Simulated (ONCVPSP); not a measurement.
Pseudopotential generation for manganese: ONCV, PBEsol, scalar-relativistic.

The input file (ONCVPSP 4.0.1):

```
# ATOM AND REFERENCE CONFIGURATION
# atsym  z   nc   nv     iexc    psfile
  Mn 25.00    3    4  -116133      upf
#
#   n    l    f
    1    0    2.00
    2    0    2.00
    2    1    6.00
    3    0    2.00
    3    1    6.00
    3    2    5.00
    4    0    2.00
#
# PSEUDOPOTENTIAL AND OPTIMIZATION
# lmax
    2
#
#   l,   rc,      ep,       ncon, nbas, qcut
    0    1.20    0.00    4    7    9.00
    1    0.85    0.00    5   10   11.50
    2    0.95    0.00    4    7   12.00
#
# LOCAL POTENTIAL
# lloc, lpopt,  rc(5),   dvloc0
    2    5    0.95    0.00
#
# VANDERBILT-KLEINMAN-BYLANDER PROJECTORs
# l, nproj, debl
    0    3    4.00
    1    2    2.40
    2    0    2.80
#
# MODEL CORE CHARGE
# icmod, fcfact, rcfact
    0    0.00    0.00
#
# LOG DERIVATIVE ANALYSIS
# epsh1, epsh2, depsh
   -5.00    5.00    0.04
#
# OUTPUT GRID
# rlmax, drl
    6.00    0.01
#
# TEST CONFIGURATIONS
# ncnf
    4
# nvcnf
#   n    l    f
    4
    3    0    2.00
    3    1    6.00
    3    2    5.00
    4    0    1.00
#
    4
    3    0    2.00
    3    1    6.00
    3    2    5.00
    4    0    0.00
#
    4
    3    0    2.00
    3    1    6.00
    3    2    4.00
    4    0    0.00
#
    4
    3    0    2.00
    3    1    6.00
    3    2    6.00
    4    0    0.00
#
```

Command:

```bash
oncvpsp.x < Mn.dat > Mn.out
```

The program printed (shortened: citation, most of the input echo, consistency checks and plot data are left out):

```
ONCVPSP  (Optimized Norm-Conservinng Vanderbilt PSeudopotential)
scalar-relativistic version 4.0.1

test_data: rc < rc(lloc) for l = 1.  Not allowed.
ERROR: test_data found   1 ERROR; stopping
```

The run stopped because the input breaks a rule of the program: no channel may have a smaller radius than the local channel.

The run took about 0.01 s on one core of a shared server CPU.
